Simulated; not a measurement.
Reactions of CH4STe (`SC[TeH]`).

Gas-phase electronic energies from the program, PBE0-D4/def2-TZVP geometries. CCSD(T)/CBS adds triple-zeta CCSD(T) − MP2 to the extrapolated MP2 energy (def2 sets, frozen cores). This one scheme is used for every species. DFT in def2-TZVPP. def2 core potentials past Kr. For Ge, Te outer-core shells are correlated without core-valence functions, which leaves a few kJ/mol of doubt a bond. Scalar relativity is left out up to krypton. Each species was taken in one conformer, which may not be the lowest.

```json
{"reaction": "`SC[TeH]` + `[OH][GeH3]` → `[GeH3][O]C[TeH]` + H₂S", "ωB97M-V (kcal/mol)": "8.5", "HF/CBS(def2) (kcal/mol)": "7.4"}
{"reaction": "`SC[TeH]` + `CC(O)O` → `CC(O)(O)[TeH]` + CH₃SH", "ωB97M-V (kcal/mol)": "2.2", "HF/CBS(def2) (kcal/mol)": "5.2"}
{"reaction": "`SC[TeH]` + `C[CH2][AlH2]` → `[AlH2][CH2]C[TeH]` + CH₃SH", "ωB97M-V (kcal/mol)": "-1.6", "HF/CBS(def2) (kcal/mol)": "-2.4"}
{"reaction": "`SC[TeH]` + `F[SiH]1CN1` → `F[SiH]1CN1CS` + H₂Te", "ωB97M-V (kcal/mol)": "1.0", "HF/CBS(def2) (kcal/mol)": "0.8"}
{"reaction": "`SC[TeH]` + `NBO` → `NB(O)[TeH]` + CH₃SH", "ωB97M-V (kcal/mol)": "-16.5", "HF/CBS(def2) (kcal/mol)": "-17.5"}
{"reaction": "`SC[TeH]` + `C=[CH][GeH3]` → `C=[C]([GeH3])[TeH]` + CH₃SH", "ωB97M-V (kcal/mol)": "-3.0", "HF/CBS(def2) (kcal/mol)": "-2.0"}
{"reaction": "`SC[TeH]` + `BN` → `BNC[TeH]` + H₂S", "ωB97M-V (kcal/mol)": "3.0", "HF/CBS(def2) (kcal/mol)": "2.7"}
{"reaction": "`SC[TeH]` + `BS` → `BSCS` + H₂Te", "ωB97M-V (kcal/mol)": "1.1", "HF/CBS(def2) (kcal/mol)": "2.0"}
```

**Question.** Give the CCSD(T)/CBS values in the same order. (An estimate is asked.)

**Answer.** The program gave: 9.2, 2.4, -2.0, 3.0, -15.9, -3.5, 3.0, 2.7 kcal/mol.

Largest T1 diagnostic: 0.015, for `BS`.

Wall times of runs on species here (3 to 12 atoms): PBE0-D4/def2-TZVPP single point (20 runs), 0.25 to 4 s each on 2 to 4 threads, plus one NVIDIA H100 GPU for one of the runs; PBE0-D4/def2-TZVP vibrational analysis (16 runs), 1.5 s to 3.1 min each on 2 to 4 threads. They ran on various AMD EPYC, Arm Neoverse and Intel Xeon processors (where recorded). Some hosts and some GPUs were shared, and the program was a development build.
